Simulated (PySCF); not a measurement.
The group X on acetyl-X is varied. Gas-phase values, no solvent. One relaxed conformer stands for each flexible species; it need not be the lowest. Strings in code marks are SMILES.

These are TPSSh-D3(BJ)/def2-TZVP // B3LYP-D3(BJ)/def2-TZVP (PySCF) values and carry that method's errors. All candidates: neutral, multiplicity 1. Delta-SCF ions had no search for a lower state. Excitations are Tamm–Dancoff values on a coarser integration grid. The basis has no diffuse functions, so Rydberg states are missing or too high.

```
Quantity                                       Value
-------------------------------------------  -------
S1 excitation (TDA)                          3.76 eV
brightest of the four lowest singlets (TDA)  6.77 eV
vertical ionisation energy (Delta-SCF)       8.85 eV
```

Question: Say which member has these values.
(A) `C[C](=O)[GeH3]`
(B) `CC(=O)[SiH3]`
(C) `CC(=O)S` (O–C–S–H torsion 0°)
(D) `CC(=O)C#N`

Answer: A, `C[C](=O)[GeH3]`. The others give `CC(=O)C#N`: 4.01 eV, 6.68 eV, 10.90 eV; `CC(=O)S` (O–C–S–H torsion 0°): 4.85 eV, 6.55 eV, 9.77 eV; `CC(=O)[SiH3]`: 3.61 eV, 6.05 eV, 8.96 eV
